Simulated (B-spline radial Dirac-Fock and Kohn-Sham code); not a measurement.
Electron momentum distribution of Cm⁸⁸⁺: Compton profiles

System: Cm⁸⁸⁺, configuration [He] 2s2 2p4.

Calculated with a radial atomic solver, using the impulse approximation on configuration-average Dirac-Fock orbitals. pz is in atomic units of momentum; subshell profiles are per electron, for a selection of subshells; open shells are spread over both j values by their weights.

```
 pz   J total  J 1s1/2   J 2s1/2   J 2p1/2   J 2p3/2
  0    0.1152  0.00692    0.0243    0.0116    0.0140
1.4    0.1149  0.00691    0.0242    0.0116    0.0140
1.6    0.1149  0.00691    0.0241    0.0116    0.0140
1.8    0.1148  0.00691    0.0241    0.0116    0.0140
  2    0.1147  0.00691    0.0240    0.0116    0.0140
2.5    0.1144  0.00690    0.0239    0.0116    0.0140
  3    0.1141  0.00690    0.0237    0.0116    0.0140
  4    0.1132  0.00689    0.0233    0.0116    0.0140
  5    0.1121  0.00687    0.0228    0.0116    0.0140
  7    0.1093  0.00683    0.0215    0.0116    0.0139
 10    0.1035  0.00675    0.0190    0.0115    0.0138
 15   0.09092  0.00656    0.0141    0.0111    0.0130
 20   0.07647  0.00629   0.00943    0.0104    0.0117
 30   0.04966  0.00563   0.00330   0.00798   0.00793
 40   0.03121  0.00486   0.00110   0.00537   0.00455
 60   0.01394  0.00337  0.000604   0.00203   0.00123
100  0.004329  0.00144  0.000379  0.000314  0.000106
```

J(0) = 0.1152. The 2s1/2 subshell gives the largest part, 42 %.

Mean momentum ⟨p⟩ by subshell (a.u.): 1s1/2 121, 2s1/2 44.2, 2p1/2 56.8, 2p3/2 44.7.
